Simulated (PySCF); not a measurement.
Q: Write Cartesian coordinates for `CB(C)CO` as optimised with PBE0-D3(BJ)/def2-SVP.

A: 
```
atom  x, y, z in Å
C1    -1.2744   -1.1539   -0.1474
B2    -0.2492   -0.0281    0.2468
C3    -0.6947    1.4522    0.4893
C4     1.2654   -0.4185    0.4225
O5     2.0908    0.6680    0.7563
H6    -1.7246   -0.8971   -1.1234
H7    -2.1200   -1.1625    0.5624
H8    -0.8621   -2.1721   -0.2158
H9    -1.7272    1.6914    0.1976
H10   -0.5856    1.6455    1.5735
H11    0.0120    2.1543    0.0178
H12    1.5781   -0.9234   -0.5204
H13    1.2926   -1.2290    1.1879
H14    2.9982    0.3581    0.8225
```

Any rigid rotation of these coordinates is as good. Atoms count from 1 in this order. Of the pairs four or more bonds apart, O5···H11 is among the closest relative to their van der Waals radii: 2.66 Å, 98 % of the sum of Bondi's values. The 5 heavy atoms lie in one plane (0.007 Å rms). B2 (three-coordinate boron) is planar (angles 122.0°, 119.4° and 118.5°, sum 360.0°, 0.01 Å off the plane of its three neighbours).

Bonds between heavy atoms (Å): C1–B2 1.573, B2–C3 1.565, B2–C4 1.574, C4–O5 1.405.

Computed, not measured: PBE0-D3(BJ)/def2-SVP geometry optimisation, gas phase in PySCF 2.14.0.

PBE0-D3(BJ)/def2-SVP frequencies: not computed here. One conformer, not necessarily the lowest (C1–B2–C4–O5 179°, B2–C4–O5–H -178°).

On one thread, Arm Neoverse V1 (aarch64), shared host, this took 26 s wall and 0.47 GiB of memory at its peak. These figures are those of the optimisation.
